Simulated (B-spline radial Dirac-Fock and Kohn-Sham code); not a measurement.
## Electron momentum distribution of U¹³⁺: Compton profiles

System: the U¹³⁺ ion, configuration [Xe] 4f14 5d10 6s1.

Level of theory: the impulse approximation on configuration-average Dirac-Fock orbitals; a radial finite-basis atomic code. pz is in atomic units of momentum; subshell profiles are per electron, for a selection of subshells; open shells are spread over both j values by their weights.

```
 pz   J total   J 2p1/2   J 4s1/2   J 5p3/2   J 6s1/2
  0     5.957    0.0128     0.115     0.168     0.427
0.2     5.933    0.0128     0.115     0.168     0.409
0.3     5.903    0.0128     0.115     0.168     0.388
0.4     5.864    0.0128     0.114     0.168     0.360
0.5     5.816    0.0128     0.113     0.167     0.327
0.6     5.762    0.0128     0.112     0.167     0.292
0.8     5.640    0.0128     0.110     0.165     0.219
  1     5.510    0.0128     0.107     0.162     0.155
1.2     5.376    0.0128     0.104     0.157     0.107
1.4     5.239    0.0128     0.100     0.150    0.0770
1.6     5.095    0.0128    0.0958     0.141    0.0622
1.8     4.938    0.0128    0.0913     0.130    0.0572
  2     4.766    0.0128    0.0865     0.117    0.0565
2.5     4.269    0.0128    0.0737    0.0833    0.0519
  3     3.738    0.0128    0.0609    0.0529    0.0357
  4     2.883    0.0128    0.0384    0.0194    0.0107
  5     2.391    0.0128    0.0232    0.0130   0.00775
  7     1.785    0.0128    0.0126    0.0104   0.00411
 10     1.086    0.0126    0.0115   0.00234  0.000935
 15    0.5358    0.0120   0.00365   0.00125  0.000477
 20    0.3075    0.0110   0.00124  0.000522  0.000104
 30    0.1242   0.00788  0.000851  9.02e-05  6.74e-05
 40   0.05968   0.00492  0.000229  7.92e-05  1.88e-05
 60   0.01961   0.00166  3.72e-05  2.41e-05  2.68e-06
100  0.004635  0.000226  2.33e-05  1.74e-06  1.69e-06
```

J(0) = 5.957. The 5d5/2 subshell gives the largest part, 14 %.

Mean momentum ⟨p⟩ by subshell (a.u.): 1s1/2 111, 2s1/2 39.6, 2p1/2 51.3, 2p3/2 41.3, 3s1/2 19.6, 3p1/2 23.3, 3p3/2 20.3, 3d3/2 24.4, 3d5/2 23.5, 4s1/2 10.5, 4p1/2 11.8, 4p3/2 10.6, 4d3/2 11.9, 4d5/2 11.5, 4f5/2 12.6, 4f7/2 12.4, 5s1/2 5.24, 5p1/2 5.66, 5p3/2 5.14, 5d3/2 5.33, 5d5/2 5.17, 6s1/2 2.91.

Values without a named source are computed, but for edge energies of neutral atoms, which are taken from tables.
